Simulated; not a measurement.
PBE against B3LYP (VWN5) for H8O3Si3 (SMILES O[SiH2][Si@H](O)O[SiH3]), multiplicity 1. Each level is taken at its own relaxed geometries (where no basis is named, def2-TZVP; DFT functionals carry a dispersion term only where D3 is named).

The structure compared is the lowest at B3LYP (VWN5) among those that both levels reach and that pass the checks made (modes over 15 cm⁻¹, clear bonding, no singlet with degenerate open orbitals and, where defined, T1 under 0.022 for singlets or 0.03 for open shells and <S²> within 0.1 of the pure value). Its geometry at B3LYP (VWN5):

```xyz
14

O     -2.1722     1.5188     1.3133
Si    -2.2958     0.1724     0.3467
Si    -0.3103    -0.1881    -0.8681
O     -0.4187    -1.7053    -1.5120
O      0.9438    -0.0532     0.1901
Si     2.5509     0.0809     0.4873
H     -1.4446     1.5541     1.9398
H     -2.6053    -1.0435     1.1470
H     -3.4349     0.4457    -0.5590
H     -0.0517     0.7818    -1.9683
H      0.1261    -1.9364    -2.2692
H      2.7378     0.9044     1.7028
H      3.1385    -1.2607     0.7072
H      3.2365     0.7291    -0.6575
```
Charge 0, spin multiplicity 1.

```json
[
 {"quantity": "mean O–H bond (Å)", "PBE": "0.970", "B3LYP (VWN5)": "0.961", "PBE − B3LYP (VWN5)": "+0.009"},
 {"quantity": "mean O–Si bond (Å)", "PBE": "1.665", "B3LYP (VWN5)": "1.650", "PBE − B3LYP (VWN5)": "+0.015"},
 {"quantity": "mean Si–H bond (Å)", "PBE": "1.497", "B3LYP (VWN5)": "1.484", "PBE − B3LYP (VWN5)": "+0.014"},
 {"quantity": "mean Si–Si bond (Å)", "PBE": "2.358", "B3LYP (VWN5)": "2.355", "PBE − B3LYP (VWN5)": "+0.002"},
 {"quantity": "highest mode (cm⁻¹)", "PBE": "3754", "B3LYP (VWN5)": "3861", "PBE − B3LYP (VWN5)": "-107"},
 {"quantity": "harmonic zero-point energy (kcal/mol)", "PBE": "51.38", "B3LYP (VWN5)": "53.04", "PBE − B3LYP (VWN5)": "-1.66"}
]
```

The ab initio and DFT runs are restricted. Only some starts were tried; other isomers or loose complexes may lie lower. Modes are matched by rank, not by symmetry. 

B3LYP (VWN5) is itself an approximate functional, so these are differences between two approximations. Differences are taken before rounding.
Bonds are judged by distance (1.2 times the sum of covalent radii, 1.32 for bridging hydrogen, 1.5 where pieces are held stiffly; atoms across a flat four-ring of two O, N, S or halogen bridges, and doubly bridged s-block atoms, are not joined).
